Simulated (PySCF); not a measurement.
B(Cl)(Br)(Et) (C₂H₅BBrCl), SMILES CCB(Cl)Br. Atoms are numbered in the order given.

```xyz
10

B      0.0448    -0.1585    -0.3156
Cl     0.5001     0.9810    -1.5748
Br    -0.2372     0.5266     1.4669
C     -0.1343    -1.6878    -0.5914
C      0.0908    -2.1824    -2.0224
H     -1.1479    -1.9554    -0.2349
H      0.5337    -2.2136     0.1183
H      1.1124    -1.9596    -2.3675
H     -0.6007    -1.6963    -2.7280
H     -0.0605    -3.2702    -2.0985
```
Charge 0, spin multiplicity 1.

Geometry: B3LYP-D3(BJ)/def2-SVP. Other conformers were not sampled.

Two levels are set side by side: PBE/pcSseg-1 (PySCF) and B3LYP/pcSseg-1 (PySCF). GIAO shifts against BF3 (¹¹B), HCl (³⁵Cl), TMS (¹H), TMS (¹³C) at the same level; non-relativistic, no solvent, atoms listed together averaged. Without spin–orbit terms, shifts of atoms bonded to Cl or Br come out too high at both levels. Differences are taken from unrounded values.

| quantity | B3LYP |
|---|---|
| δ(¹¹B) of B1 (ppm) | 65.6 |
| δ(³⁵Cl) of Cl2 (ppm) | 308.1 |
| δ(¹³C) of C4 (ppm) | 30.8 |
| δ(¹³C) of C5 (ppm) | 13.9 |
| δ(¹H) of H6, H7 (ppm) | 1.99 |

Problem. What does PBE give, and how far is it from B3LYP? (An estimate is asked for; the answer gives what the named calculation found.)

Solution. 
```json
[
 {"quantity": "δ(¹¹B) of B1 (ppm)", "PBE": "62.2", "PBE minus B3LYP": "-3.4"},
 {"quantity": "δ(³⁵Cl) of Cl2 (ppm)", "PBE": "344.0", "PBE minus B3LYP": "35.9"},
 {"quantity": "δ(¹³C) of C4 (ppm)", "PBE": "32.6", "PBE minus B3LYP": "1.8"},
 {"quantity": "δ(¹³C) of C5 (ppm)", "PBE": "13.7", "PBE minus B3LYP": "-0.2"},
 {"quantity": "δ(¹H) of H6, H7 (ppm)", "PBE": "2.12", "PBE minus B3LYP": "0.13"}
]
```

Rough cost on one machine, each run with all the roots and properties that it gave: B3LYP against PBE within a factor of 2.
